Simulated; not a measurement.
Initial-state core-level shifts of neutral livermorium when its valence configuration changes from [Rn] 5f14 6d10 7s2 7p4. All-electron calculation, scalar-relativistic Kohn-Sham, r2SCAN, spin-polarised, spherical densities, finite nucleus; open shells are filled with parallel spins first (spin-orbit coupling, left out, can overturn this in heavy ions); meta-GGA in the generalised Kohn-Sham scheme; Fermi nuclear charge, rms radius 6.12 fm (estimated from 0.836 A^(1/3) + 0.57 fm). Program: a radial shooting solver on a logarithmic mesh with Libxc functionals. Shifts are changes of the shell-averaged eigenvalues in eV (positive: less bound); the change of the density at the nucleus, which sets a Mossbauer isomer shift, is in e/bohr^3, on a base of 5.914e+07.

valence                     1s       5s       5p       6s  density at nucleus
5f12 6d10 7s2 7p6      -30.331  -30.215  -28.494  -19.086               +3940
5f14 6d10 7s1 7p5       -2.435   -2.395   -2.385   -2.360               -4082
5f13 6d10 7s2 7p5      -15.052  -15.050  -14.219   -9.570               +1939
5f13.5 6d10 7s2 7p4.5   -7.503   -7.514   -7.107   -4.796                +963
5f14 6d9 7s1 7p6        -7.337   -7.249   -7.210   -6.983               -3602
5f14 6d10 7s1.5 7p4.5   -1.230   -1.210   -1.205   -1.193               -2031
5f14 6d9 7s2 7p5        -4.994   -4.950   -4.922   -4.727                +558
5f14 6d8 7s2 7p6        -9.915   -9.815   -9.754   -9.331               +1120
5f13 6d10 7s1 7p6      -17.401  -17.353  -16.510  -11.827               -2404

Run times: 10 timed runs behind this took 0.28 to 0.35 s of wall time each (median 0.3 s), on one thread (processor not recorded).
